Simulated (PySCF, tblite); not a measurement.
Isomers of C5H10ClSi (doublet state). All values are computed: GFN2-xTB (tblite) harmonic vibrations without scaling, gas phase. The method is semi-empirical: single wavenumbers can be off by several per cent or more. Modes of hydrogen on silicon can be 10 to 20 % off. One conformer each. Open shells enter through the occupations alone, without spin polarisation, and single modes of such species can be off by tens of per cent.

Electronic energies: B3LYP/pcH-1 single points on the GFN2-xTB geometries (PySCF, gas phase).

| SMILES | electronic energy, lowest = 0 (kJ/mol) |
| --- | --- |
| C[C]1C[C@H](CCl)[SiH2]1 | 36.4 |
| C[C@@H]1CC[Si]1CCl | 0.0 |
| [CH2][C@@H]1C[C@H](CCl)[SiH2]1 | 71.3 |

**Question.** How do GFN2-xTB zero-point energies change the relative energies?

**Answer.** 
```
                        SMILES  ZPE (kJ/mol)  of it from modes above 1550 cm⁻¹  electronic (kJ/mol)  with ZPE, lowest = 0 (kJ/mol)  lowest mode (cm⁻¹)  rings
            C[C@@H]1CC[Si]1CCl         360.7                             179.2                  0.0                            0.0                  36      1
       C[C]1C[C@H](CCl)[SiH2]1         341.6                             168.3                 36.4                           17.3                  49      1
[CH2][C@@H]1C[C@H](CCl)[SiH2]1         339.8                             171.7                 71.3                           50.4                  44      1
```

The zero-point energies span 20.9 kJ/mol, from `[CH2][C@@H]1C[C@H](CCl)[SiH2]1` to `C[C@@H]1CC[Si]1CCl`. The order is unchanged.

**Question.** And how do the electronic energies of GFN2-xTB itself compare?

**Answer.** `C[C@@H]1CC[Si]1CCl` 15.6; `C[C]1C[C@H](CCl)[SiH2]1` 0.0; `[CH2][C@@H]1C[C@H](CCl)[SiH2]1` 37.7 kJ/mol, lowest = 0. Against the energies above, taken from the same isomer `C[C@@H]1CC[Si]1CCl`, the largest difference is 52.0 kJ/mol.

**Question.** What do entropy and thermal enthalpy add at 298.15 K and 1 bar (rigid rotor, harmonic oscillator, one conformer each)?

**Answer.** 
```json
{"SMILES": "C[C@@H]1CC[Si]1CCl", "point group": "C1", "symmetry number": "1", "S (J/(mol K))": "408.1", "H − H(0) (kJ/mol)": "26.43", "ZPE + H − H(0) − TS (kJ/mol)": "265.4"}
{"SMILES": "C[C]1C[C@H](CCl)[SiH2]1", "point group": "C1", "symmetry number": "1", "S (J/(mol K))": "411.8", "H − H(0) (kJ/mol)": "27.40", "ZPE + H − H(0) − TS (kJ/mol)": "246.2"}
{"SMILES": "[CH2][C@@H]1C[C@H](CCl)[SiH2]1", "point group": "C1", "symmetry number": "1", "S (J/(mol K))": "402.0", "H − H(0) (kJ/mol)": "26.93", "ZPE + H − H(0) − TS (kJ/mol)": "246.9"}
```

S holds R ln(2S + 1) for the spin.

Wall time of the runs with 17 atoms in the input: PySCF (3 runs), 48 s to 1.9 min each. They ran on one thread of various AMD EPYC and Arm Neoverse processors. Each time covers all that its run computed. The hosts were shared with other jobs, which can slow a run.
